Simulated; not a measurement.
Polarisability of neutral magnesium, [Ne] 3s2, at imaginary frequency. All-electron calculation, scalar-relativistic Kohn-Sham, LDA (Slater exchange, VWN5 correlation), spin-unpolarised, spherical densities, finite nucleus; Fermi nuclear charge, rms radius 3.057 fm. Program: a radial shooting solver on a logarithmic mesh with Libxc functionals. Response by self-consistent Sternheimer equations with the Hartree and adiabatic LDA kernel, the relativistic mass of each level held fixed and spin-orbit coupling left out.

| w (hartree) | alpha1(iw) (bohr^3) | alpha2(iw) (bohr^5) |
|---|---|---|
| 0.00266 | 70.97 | 862.7 |
| 0.0143 | 70.43 | 859.2 |
| 0.0360 | 67.58 | 839.9 |
| 0.0697 | 59.75 | 783.2 |
| 0.118 | 46.23 | 669.1 |
| 0.186 | 30.78 | 505.6 |
| 0.280 | 18.19 | 334.9 |
| 0.413 | 10.00 | 197.9 |
| 0.605 | 5.315 | 106.8 |
| 0.892 | 2.796 | 53.52 |
| 1.35 | 1.476 | 24.87 |
| 2.12 | 0.7750 | 10.50 |
| 3.59 | 0.3772 | 3.840 |
| 6.94 | 0.1428 | 1.085 |
| 17.5 | 0.02961 | 0.1779 |

Static values: alpha1 = 70.99 bohr^3 (10.52 angstrom^3; uncoupled 121.3), alpha2 = 862.8 bohr^5, alpha3 = 16580 bohr^7. C6 = 618.1, C8 = 43330, triple-dipole C9 = 32580 atomic units. One-pole (London) frequency 4 C6 / (3 alpha1^2) = 0.164 hartree, against 0.176 for minus the highest occupied eigenvalue. Recommended static value: 71.2 bohr^3 (Schwerdtfeger and Nagle, 2023 table).

The run behind this needed 2.7 s of wall time on one thread (processor not recorded).
